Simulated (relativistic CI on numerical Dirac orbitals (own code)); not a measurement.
## Calculated levels, No VI

Method of calculation: Dirac-Coulomb-Breit CI, separate exchange-only KLI orbitals for each configuration, model QED (radiative potential, 1s self-energy scaled to tabulated hydrogen-like ionisation energies), valence Slater integrals scaled by 0.85, P86 correlation energy added to each configuration (own radial code, finite nucleus).

CI space (outside the closed core [Xe] 4f14 5d10): 5f11 6s2 6p6, 5f13 6s2 6p4, 5f12 6s2 6p5, 5f10 6s2 6p6 6d, 5f10 6s2 6p6 7s, 5f10 6s2 6p6 7p, 5f10 6s2 6p6 8s, 5f10 6s2 6p6 8p, 5f13 6p6, 5f13 6s 6p5, 5f12 6s 6p6. Levels of other configurations are missing.

The lowest level is 5f11 6s2 6p6 4I°_15/2, with 88 % of that term; Hund's rules for 5f11 6s2 6p6 give 4I° with J = 15/2, in agreement.

```csv
No.,Configuration,Term,J,E (cm⁻¹),%,Next component (%),Landé g
1,5f11 6s2 6p6,4I°,15/2,0.0,88,11 2K°,1.183
2,5f11 6s2 6p6,2G°,9/2,10022.8,43,36 4F°,1.143
3,5f11 6s2 6p6,2H°,11/2,12367.0,55,25 4G°,1.111
4,5f11 6s2 6p6,2P°,3/2,14818.3,37,30 2D°,1.264
5,5f11 6s2 6p6,4I°,13/2,16924.1,96,3 2K°,1.101
6,5f11 6s2 6p6,2D°,5/2,24793.0,52,33 4F°,1.132
7,5f11 6s2 6p6,2H°,9/2,25429.5,33,33 4F°,0.999
8,5f11 6s2 6p6,4G°,11/2,28290.6,48,45 4I°,1.121
9,5f11 6s2 6p6,4F°,7/2,28622.1,80,9 2F°,1.204
10,5f11 6s2 6p6,4S°,3/2,29819.2,47,26 4F°,1.275
11,5f11 6s2 6p6,2G°,7/2,31036.6,38,29 4G°,1.025
12,5f11 6s2 6p6,2K°,15/2,33000.8,74,15 2L°,1.063
13,5f11 6s2 6p6,4G°,9/2,34558.2,63,18 4F°,1.167
14,5f11 6s2 6p6,2D°,5/2,38178.6,44,25 4D°,1.171
15,5f11 6s2 6p6,2P°,1/2,38251.3,85,14 4D°,0.571
16,5f11 6s2 6p6,2H°,11/2,40306.8,50,36 4I°,1.065
17,5f11 6s2 6p6,2K°,13/2,40864.3,50,48 2I°,1.003
18,5f11 6s2 6p6,4F°,3/2,42686.2,30,25 4D°,0.973
19,5f11 6s2 6p6,4G°,5/2,43931.3,45,22 2F°,0.846
20,5f11 6s2 6p6,4I°,9/2,44332.3,43,25 4G°,0.976
21,5f11 6s2 6p6,2I°,11/2,44458.3,54,32 2H°,1.011
22,5f11 6s2 6p6,4D°,7/2,44683.9,73,11 2G°,1.321
23,5f11 6s2 6p6,2L°,17/2,46583.7,100,,1.058
24,5f11 6s2 6p6,4G°,7/2,52036.4,45,45 2G°,0.969
25,5f11 6s2 6p6,2D°,5/2,52409.6,43,33 4F°,1.020
26,5f11 6s2 6p6,2H°,9/2,53956.5,79,19 2G°,0.950
27,5f11 6s2 6p6,4D°,3/2,54156.2,28,26 2P°,1.116
28,5f11 6s2 6p6,2I°,13/2,56308.9,50,46 2K°,1.010
29,5f11 6s2 6p6,2D°,3/2,61078.3,40,23 4D°,0.990
30,5f11 6s2 6p6,2L°,15/2,63291.6,85,14 2K°,0.959
31,5f11 6s2 6p6,4D°,5/2,63866.0,46,25 2D°,1.129
32,5f11 6s2 6p6,2H°,9/2,64314.2,48,23 2G°,0.946
33,5f11 6s2 6p6,4D°,1/2,64536.7,86,14 2P°,0.090
34,5f11 6s2 6p6,2F°,7/2,65537.0,46,19 4G°,1.098
35,5f11 6s2 6p6,2H°,11/2,66187.9,55,40 2I°,1.029
36,5f11 6s2 6p6,2G°,7/2,68564.1,71,27 2F°,0.961
37,5f11 6s2 6p6,2D°,3/2,80484.9,59,22 4D°,0.909
38,5f11 6s2 6p6,2F°,5/2,80865.7,74,15 2D°,0.909
39,5f11 6s2 6p6,2G°,9/2,81083.7,82,14 2H°,1.083
40,5f11 6s2 6p6,2F°,5/2,98429.5,84,6 4G°,0.871
41,5f12 6s2 6p5,4I°,15/2,104807.6,98,2 2K°,1.197
42,5f12 6s2 6p5,4H°,13/2,105491.8,71,17 2I°,1.186
43,5f11 6s2 6p6,2F°,7/2,105595.1,87,7 2G°,1.129
44,5f12 6s2 6p5,2G°,9/2,107455.6,53,24 4F°,1.124
45,5f12 6s2 6p5,4G°,11/2,108234.6,58,28 2H°,1.199
```

Energies count from the lowest computed level; ° marks odd parity.

The mean weight of the leading LS term, summed over parents, in these 45 levels is 60 %, and that of the leading jj configuration (from the same eigenvectors) 85 %, so jj coupling describes them better and the LS labels are nominal.

At this charge configurations can still be misplaced by up to about 7 % of their energy. Levels and lines within the n = 5 or 6 shells can be off by up to 10 % or somewhat more, and those that change n by about 2 %, since core polarisation is missing. Levels that differ in their count of f electrons can be misplaced by several ten thousand cm⁻¹, since the correlation energy of f electrons is missing or only estimated; rates across such gaps can be off by orders of magnitude.

LS names give the leading component of a level, which can be under half, so a name can repeat, a term be missing and a line seem to break the LS rules.

Run time: a run of the calculation behind this took 3 s of wall time on one thread (processor not recorded).
